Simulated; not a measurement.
Values are calculated unless marked as measured or tabulated.
The nuclear charge of the dubnium ion Db+ is varied continuously with 104 electrons held in [Rn] 5f14 6d2 7s2. Code: a radial shooting solver on a logarithmic mesh with Libxc functionals. Model: Dirac Kohn-Sham, PBE, spin-unpolarised, spherical densities, finite nucleus; open shells are shared between the two j in proportion to 2j + 1; Fermi nuclear charge, rms radius 5.96 fm (estimated from 0.836 A^(1/3) + 0.57 fm). By the Hellmann-Feynman theorem dE/dZ = E(electron-nucleus)/Z, the electronic potential at the nucleus (averaged over a nucleus of fixed radius).

Z,E (hartree),E(electron-nucleus)/Z (hartree),HOMO,e(HOMO) (eV),<r> HOMO (bohr)
104.5,-39213.4632,-1006.04,6d5/2,-5.646,2.595
105,-39718.9419,-1015.89,6d5/2,-10.131,2.363
105.5,-40229.3715,-1025.84,6d5/2,-15.154,2.201
106,-40744.8040,-1035.90,6d5/2,-20.632,2.076

The central difference of E at Z = 105 is -1015.908 hartree, to compare with the third column; the second derivative is -19.8 hartree.

Time and hardware: 4 timed runs behind this took 0.27 to 0.29 s of wall time each, on one thread (processor not recorded).
